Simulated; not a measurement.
Values are calculated unless marked as measured or tabulated.
Problem. All-electron atom: No III in [Rn] 5f13 7s1 (not the ground configuration). Code: a radial shooting solver on a logarithmic mesh with Libxc functionals. Model: Dirac Kohn-Sham, PBE, spin-unpolarised, spherical densities, finite nucleus; open shells are shared between the two j in proportion to 2j + 1; Fermi nuclear charge, rms radius 5.9 fm (estimated from 0.836 A^(1/3) + 0.57 fm). Some entries of the table are withheld. Estimate them.

orbital,occ.,eigenvalue (eV),r(max) (bohr),<r> (bohr)
1s1/2,2,-149489.8,0.006636,0.01162
2s1/2,2,-29097.74,0.04114,0.04784
2p1/2,2,-28211.73,0.02831,0.03804
2p3/2,4,-21725.76,0.03864,0.04974
3s1/2,2,-7590.952,0.1170,0.1253
3p1/2,2,-7173.463,0.1074,0.1169
3p3/2,4,-5639.259,0.1276,0.1377
3d3/2,4,-4983.186,0.09730,0.1180
3d5/2,6,-4693.155,0.1025,0.1240
4s1/2,2,-2057.836,(1),0.2700
4p1/2,2,-1861.247,0.2540,0.2666
4p3/2,4,-1441.075,0.2920,0.3060
4d3/2,4,-1131.514,0.2784,0.2991
4d5/2,6,-1057.815,0.2888,0.3103
4f5/2,6,-649.9107,0.2400,0.2921
4f7/2,8,-629.1948,0.2445,0.2974
5s1/2,2,-491.8706,0.5250,0.5463
5p1/2,2,-409.3767,0.5343,0.5611
5p3/2,4,-298.6868,0.6093,0.6434
5d3/2,4,-178.0414,0.6419,0.6996
5d5/2,6,-161.7634,0.6651,0.7274
6s1/2,2,-84.2817,1.095,1.197
6p1/2,2,-59.1653,1.180,1.324
6p3/2,4,-41.6553,1.397,1.592
5f5/2,5.57143,-28.5622,0.7737,(2)
5f7/2,7.42857,-26.1052,0.7903,(3)
7s1/2,1,-17.9866,2.711,(4)

Solution. 
(1) 4s1/2 r(max) (bohr): 0.2592
(2) 5f5/2 <r> (bohr): 0.9973
(3) 5f7/2 <r> (bohr): 1.031
(4) 7s1/2 <r> (bohr): 3.035

Run time: the calculation behind this needed 0.24 s of wall time on one thread (processor not recorded).
